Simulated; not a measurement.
Values are calculated unless marked as measured or tabulated.
Q: Code: a radial shooting solver on a logarithmic mesh with Libxc functionals. Model: Dirac Kohn-Sham, LDA (Slater exchange, Perdew-Wang correlation), spin-unpolarised, spherical densities, finite nucleus; open shells fill j = l - 1/2 first; Fermi nuclear charge, rms radius of each element as measured or else 0.836 A^(1/3) + 0.57 fm. Each species is in its NIST ground configuration. Rank Po, Ra, At, Tl, Pa, Bi, Fr, Ac, U, Rn, Th, Pb by radius at which the density is 0.001 e/bohr^3 (bohr), largest first.

A: Ac 5.52, Ra 5.49, Th 5.45, Pa 5.40, U 5.35, Fr 4.93, Bi 4.70, Po 4.70, At 4.65, Pb 4.61, Rn 4.59, Tl 4.51.

Timing: 24 timed runs behind this took 0.17 to 0.25 s of wall time each (median 0.2 s), on one thread (processor not recorded).
